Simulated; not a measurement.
Values are calculated unless marked as measured or tabulated.
All-electron atom: Hs XI in [Rn] 5f12 (the NIST ground configuration). Level of theory: Dirac Kohn-Sham, PBE, spin-unpolarised, spherical densities, finite nucleus; open shells fill j = l - 1/2 first; Fermi nuclear charge, rms radius 5.97 fm (estimated from 0.836 A^(1/3) + 0.57 fm) (a radial shooting solver on a logarithmic mesh with Libxc functionals). Some entries of the table are withheld. Estimate them.

orbital  occ.  eigenvalue (hartree)  <1/r> (bohr^-1)
1s1/2       2             -6380.937            169.8
2s1/2       2             -1278.301            44.90
2p1/2       2             -1243.426            45.29
2p3/2       4             -918.8689            27.52
3s1/2       2                   (1)              (2)
3p1/2       2             -326.2226            15.89
3p3/2       4             -248.4153            11.16
3d3/2       4             -221.9656            11.06
3d5/2       6             -208.0639            10.30
4s1/2       2             -99.96515              (3)
4p1/2       2             -91.82783            6.700
4p3/2       4             -69.98398            5.088
4d3/2       4             -57.26902              (4)
4d5/2       6             -53.60499              (5)
4f5/2       6             -36.88528            4.430
4f7/2       8             -35.82380            4.329
5s1/2       2             -29.13392            3.125
5p1/2       2             -25.57767            3.021
5p3/2       4             -19.48619            2.399
5d3/2       4                   (6)            2.196
5d5/2       6                   (7)            2.086
6s1/2       2              -9.26063            1.409
6p1/2       2              -7.98526            1.313
5f5/2       6              -7.30968            1.716
5f7/2       6              -7.12913            1.676
6p3/2       4              -6.61546            1.075
6d3/2       0              -4.96015           0.9133
6d5/2       0              -4.79252           0.8784
7s1/2       0              -4.29912           0.7147

Answer. 
(1) 3s1/2 eigenvalue (hartree): -343.0811
(2) 3s1/2 <1/r> (bohr^-1): 15.89
(3) 4s1/2 <1/r> (bohr^-1): 6.785
(4) 4d3/2 <1/r> (bohr^-1): 4.919
(5) 4d5/2 <1/r> (bohr^-1): 4.649
(6) 5d3/2 eigenvalue (hartree): -14.27867
(7) 5d5/2 eigenvalue (hartree): -13.38846

Cost: the run behind this needed 0.19 s of wall time on one thread (processor not recorded).
